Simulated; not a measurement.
Computed with an electronic-structure code on PBE0-D4/def2-TZVP structures; ΔE is electronic, products minus reactants. CCSD(T)/CBS adds triple-zeta CCSD(T) − MP2 to the extrapolated MP2 energy (def2 sets, frozen cores). This one scheme is used for every species. DFT in def2-TZVPP. B3LYP here is the variant with VWN-RPA as its local correlation; programs differ in this. Each species was taken in one conformer, which may not be the lowest.

`C[SiH2]C(O)F` + NH₃ → `C[SiH2]C(N)F` + H₂O  (substitution at a C–O bond)

```csv
level,ΔE (kcal/mol),difference from CCSD(T)/CBS
PBE-D4,-4.0,0.6
r2SCAN-D4,-3.5,1.1
PBE0-D4,-4.1,0.5
B3LYP-D4,-3.7,0.9
ωB97X-V,-3.4,1.2
ωB97M-V,-3.6,1.0
B2PLYP,-3.4,1.2
PBE,-3.5,1.1
r2SCAN,-3.4,1.2
PBE0,-3.7,0.9
B3LYP,-2.9,1.7
HF/def2-TZVPP,-1.8,2.8
MP2/def2-TZVPP,-4.8,-0.2
SCS-MP2/def2-TZVPP,-3.9,0.7
CCSD/def2-TZVPP,-3.6,1.0
CCSD(T)/def2-TZVPP,-3.8,0.8
HF/def2-QZVPP,-1.8,2.8
MP2/def2-QZVPP,-5.2,-0.6
SCS-MP2/def2-QZVPP,-4.4,0.2
HF/CBS(def2),-1.9,2.7
MP2/CBS(def2),-5.5,-0.9
CCSD/CBS(def2),-4.4,0.2
CCSD(T)/CBS,-4.6,0
```

Largest T1 diagnostic among the species: 0.012.

The D4 term adds −0.8 kcal/mol with B3LYP and −0.4 kcal/mol with PBE0; it sums over pairs of atoms, weighted by their polarisabilities, and B3LYP, whose exchange is more repulsive, gets the larger term. In def2-TZVPP, CCSD(T) changes the Hartree–Fock value by −2.0 kcal/mol (the triples alone add −0.2 kcal/mol) and MP2 changes it by −3.0 kcal/mol.

CCSD(T)/CBS has its own doubt, a few kJ/mol and more with outer-core shells, so smaller differences from it don't rank the levels.

Wall-clock times of runs on species here (3 to 13 atoms): B97M-V/def2-TZVPP single point (2 runs), 0.55 to 1.2 s each on 2 threads; r2SCAN-D4/def2-TZVPP single point (4 runs), 0.45 to 4.9 s each on 2 to 4 threads; CCSD(T)/def2-QZVPP single point (2 runs), 1.4 to 10 s each on 2 threads; CCSD(T)/def2-TZVPP single point (4 runs), 0.3 s to 3.7 min each on 2 to 4 threads. They ran on various AMD EPYC and Arm Neoverse processors (where recorded). Some hosts were shared with other jobs. The program was a development build.
